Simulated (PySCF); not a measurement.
Labels have come off several samples. The candidates:

A. `Cc1noc(OC(F)(F)F)n1`
B. `COC(=O)O[C@H]([SiH3])[SiH2]C`
C. SMILES c1cnn(C2CC2)c1
D. 3-(aminomethyl)pyridine

Spectrum 1. ¹H NMR (500 MHz, computed): δ 8.90 (dd, J = 5.5, 1.5 Hz, 1H), 8.85 (d, J = 2.1 Hz, 1H), 7.71 (dt, J = 8.5, 1.8 Hz, 1H), 7.42 (dd, J = 8.5, 5.5 Hz, 1H), 3.86 (s, 2H), 0.69 (br s, 2H). ¹³C{¹H} NMR (computed): δ 154.6 (CH), 154.1 (CH), 147.2 (C), 140.2 (CH), 128.9 (CH), 51.5 (CH2).

Spectrum 2. ¹H NMR (500 MHz, computed): δ 7.53 (m, 1H), 7.53 (m, 1H), 6.29 (m, 1H), 3.32 (m, 1H), 1.54 (m, 2H), 0.85 (m, 2H). ¹³C{¹H} NMR (computed): δ 142.3 (CH), 133.1 (CH), 110.3 (CH), 34.6 (CH), 9.9 (CH2).

Spectrum 3. ¹H NMR (500 MHz, computed): δ 2.61 (s, 3H). ¹³C{¹H} NMR (computed): δ 177.0 (C), 173.3 (C), 129.1 (C), 14.6 (CH3).

Spectrum 4. ¹H NMR (500 MHz, computed): δ 5.24 (m, 1H), 4.31 (m, 1H), 4.30 (m, 1H), 3.96 (d, 3H), 3.90 (s, 3H), 0.39 (m, 3H). ¹³C{¹H} NMR (computed): δ 163.7 (C), 58.1 (CH), 56.4 (CH3), -8.8 (CH3).

PySCF calculation with geometry: GFN2-xTB, spin–spin couplings from B3LYP/pcJ-1 (spin–dipole term left out of most H,H and C,H couplings) and σ from GIAO-PBE0/pcSseg-1; one conformer, isolated molecule, equivalent nuclei averaged, non-relativistic.

δ = σ(ref) − σ, references computed at the same level: ¹H and ¹³C vs TMS. Multiplet labels drop J under 1 Hz and among equivalent protons, and merge close values. Unscaled 3J(H,H) run several per cent high. Splittings of carbon signals by F and P are missing where no couplings were computed. Where no couplings were computed, multiplicities follow the n + 1 count of equivalent neighbours, and m marks all less simple cases (inequivalent or close neighbours, rings, F or P nearby). Shifts are as computed. Against solution values, carbons near 30 ppm lie about +3 ppm off and those near 130 ppm about +5 ppm. Of 1211 compounds with measured shifts, 218 miss one by over three times the rms of a fit or turn the order of signals round; such compounds aren't used in these exercises. OH and NH positions are gas-phase values without hydrogen bonding to other molecules.

Task: Match each spectrum to its structure.

Result: 1–D, 2–C, 3–A, 4–B.

- Spectrum 1 (D): 6 ¹³C signals; δC 154.6 is an aromatic CH next to a ring nitrogen; δC 154.1 is an aromatic CH next to a ring nitrogen.
- Spectrum 2 (C): 5 ¹³C signals; δC 142.3 is an aromatic CH next to a ring nitrogen; δC 34.6 is a three-membered-ring carbon.
- Spectrum 3 (A): 4 ¹³C signals; δC 177.0 is an aromatic carbon bearing oxygen; δC 129.1 is a CF3 carbon.
- Spectrum 4 (B): 4 ¹³C signals; δC 163.7 is a carbonate carbon; δC 58.1 is an sp3 CH bonded to O and 2 Si.

Wall time of the runs: PBE0/pcSseg-1 NMR shielding (4 runs, 14 to 21 atoms), 33 to 71 s each; B3LYP/pcJ-1 indirect spin-spin coupling (16 atoms), 70 s. They ran on one thread of Arm Neoverse N1 or Intel Xeon Platinum 8488C (where recorded). This isn't a like-for-like benchmark. Some hosts were shared with other jobs.
